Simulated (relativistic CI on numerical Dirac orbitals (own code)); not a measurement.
## One change at a time: Ts LXII

Base calculation: Dirac-Coulomb-Breit CI, orbitals from a KLI potential per configuration, a model potential for QED, unscaled Slater integrals.

CI space (outside the closed core [Ar] 3d10): 4s2 4p6 4d10 4f10, 4s2 4p6 4d9 4f11, 4s2 4p6 4d8 4f12, 4s2 4p6 4d10 4f9 5s, 4s2 4p6 4d10 4f8 5s2, 4s2 4p5 4d10 4f11, 4s2 4p6 4d10 4f9 5p, 4s2 4p6 4d9 4f10 5s, 4s2 4p6 4d10 4f8 5s 5p, 4s2 4p4 4d10 4f12, 4s 4p6 4d10 4f11, 4s2 4p5 4d9 4f12, 4p6 4d10 4f12, 4s 4p6 4d9 4f12, 4p6 4d10 4f11 5s, 4p6 4d10 4f11 5p, 4p6 4d10 4f10 5s2. Levels of other configurations are missing.

Variants: (1) configuration mixing switched off; (2) one mean potential for all configurations. Shifts of the energy above 4s2 4p6 4d10 4f10 5I_8, in cm⁻¹, for the lowest level and the first level of each name with at least 55 % of one term (blank where a level changes its place among those of its configuration and J or its character, or is not in the variant):

```
                  Level    Base    Δ(1)  Δ(2)
 4s2 4p6 4d10 4f10 5I_8       0       0     0
 4s2 4p6 4d10 4f10 3P_0  330643  +14365  -388
 4s2 4p6 4d10 4f10 5I_7  390807    -181  +247
 4s2 4p6 4d10 4f10 3L_9  471530   -1601  +158
4s2 4p6 4d10 4f10 3M_10  507374   -2647  +130
 4s2 4p6 4d10 4f10 3P_1  761049  +10105  -199
 4s2 4p6 4d10 4f10 5I_6  809039    +855  +450
 4s2 4p6 4d10 4f10 5F_2  870705   +4631  +368
 4s2 4p6 4d10 4f10 3M_9  895297   -2237  +375
```

At this charge energies of transitions that change n are usually good to better than 1 %, and those within a shell (Δn = 0) to a few per cent.

Ionisation energy from the two ground configurations alone: base 3982.3 eV.

LS names give the leading component of a level, which can be under half, so a name can repeat, a term be missing and a line seem to break the LS rules.

Timing: 3 timed runs behind this took 22 to 24 s of wall time each, on one thread (processor not recorded).
